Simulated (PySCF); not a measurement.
## Spin-rotation constants: `O=S(=O)(O)[C@H]1CS1`, C$_{2}$H$_{4}$O$_{3}$S$_{2}$

Molfile (atoms numbered from 1):
```
C2H4O3S2
     RDKit          3D

 11 11  0  0  0  0  0  0  0  0999 V2000
    1.6453    1.3567   -1.0640 O   0  0  0  0  0  0  0  0  0  0  0  0
    0.9213    0.6815   -0.0369 S   0  0  0  0  0  6  0  0  0  0  0  0
    0.4874    1.3984    1.1117 O   0  0  0  0  0  0  0  0  0  0  0  0
    1.8315   -0.5714    0.4306 O   0  0  0  0  0  0  0  0  0  0  0  0
   -0.4619   -0.2348   -0.7193 C   0  0  1  0  0  0  0  0  0  0  0  0
   -1.5520   -0.4886    0.2415 C   0  0  0  0  0  0  0  0  0  0  0  0
   -1.8816    0.8063   -0.9580 S   0  0  0  0  0  0  0  0  0  0  0  0
    2.7300   -0.4807    0.1073 H   0  0  0  0  0  0  0  0  0  0  0  0
   -0.1828   -0.9327   -1.4941 H   0  0  0  0  0  0  0  0  0  0  0  0
   -2.1414   -1.3905    0.1410 H   0  0  0  0  0  0  0  0  0  0  0  0
   -1.3903   -0.1418    1.2541 H   0  0  0  0  0  0  0  0  0  0  0  0
  1  2  2  0
  2  3  2  0
  2  4  1  0
  2  5  1  0
  5  6  1  0
  6  7  1  0
  7  5  1  0
  4  8  1  0
  5  9  1  6
  6 10  1  0
  6 11  1  0
M  END
```

Computed with GIAO B97-2/pcSseg-1 magnetisability, rotational g tensor and spin-rotation constants, non-relativistic, gas phase (PySCF). Geometry: GFN2-xTB.

Q: Give the nuclear spin-rotation constants along the inertial axes (H = +C I·J) beside the isotropic shieldings.

A: Rotational constants 3.7239, 1.4365, 1.3339 GHz. A star marks the isotopologue with that one atom substituted, in its own axes.
```csv
atom,isotope,Caa (kHz),Cbb (kHz),Ccc (kHz),mean (kHz),σ (ppm)
H8,1H,0.067,-0.146,-0.155,-0.078,27.1
H9,1H,-0.371,-0.166,0.057,-0.160,27.8
H10,1H,-0.226,-0.060,-0.117,-0.134,29.2
H11,1H,-0.321,-0.135,-0.011,-0.155,29.1
O1,17O*,-0.839,-0.341,-0.308,-0.496,113.5
S2,33S*,1.712,0.561,0.467,0.913,189.9
O3,17O*,-0.837,-0.275,-0.313,-0.475,131.6
O4,17O*,-0.805,-0.240,-0.327,-0.457,139.2
C5,13C*,0.691,0.281,0.255,0.409,135.3
C6,13C*,0.471,0.283,0.174,0.310,161.0
S7,33S*,0.538,0.436,0.061,0.345,696.3
```
For the geometry as given, no vibrational averaging.

Q: How do the rotational constants and the g tensor change when H8, H9, H10, H11 are replaced by deuterium?

A: Constants 3.4234, 1.3648, 1.2672 GHz; g -0.0346, -0.0109, -0.0081, against -0.0370, -0.0114, -0.0085 before.

Cost: the PySCF run behind this (11 atoms in its input) took 19 s on one thread of Arm Neoverse V1, with a peak memory of 0.72 GiB. The host was shared with other jobs.
